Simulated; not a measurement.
The numbers below are computed, except where a source is named.
The neodymium ion Nd56+, 4 electrons, occupied as [He] 2s2.

Code: a radial shooting solver on a logarithmic mesh with Libxc functionals. Model: scalar-relativistic Kohn-Sham, HCTH/407, spin-polarised, spherical densities, point nucleus.

Energy parts (eV):
part                      energy
total                 -126498.29
kinetic                139844.80
electron-nucleus      -269092.03
Hartree                  4144.69
exchange-correlation    -1395.75

Orbitals (lengths in bohr, moments of r in powers of bohr; r(90%) holds 90 % of the orbital's charge):
orbital  occ.  eigenvalue (eV)      <r>  <1/r>      <r^2>  r(90%)
1s          2        -49366.98  0.02352  66.25  0.0007520  0.0424
2s          2        -12011.99  0.09589  16.15    0.01080   0.147

The highest occupied level is 2s at -12012.0 eV. Summed over all electrons, <r^2> = 0.02309 bohr^2, which gives a Langevin (diamagnetic) susceptibility term of -0.0183 x 10^-6 cm^3/mol. The density falls to 0.001 e/bohr^3 at r = 0.35 bohr. For comparison, the ionisation energy in NIST's Atomic Spectra Database is 12082 eV (theoretical). In exact Kohn-Sham theory the highest level is minus the ionisation energy, but local and semilocal functionals leave it too shallow, through self-interaction and a potential that decays too fast; potentials with the right tail come closer.

Run time: the run behind this took 0.05 s of wall time on one thread (processor not recorded).
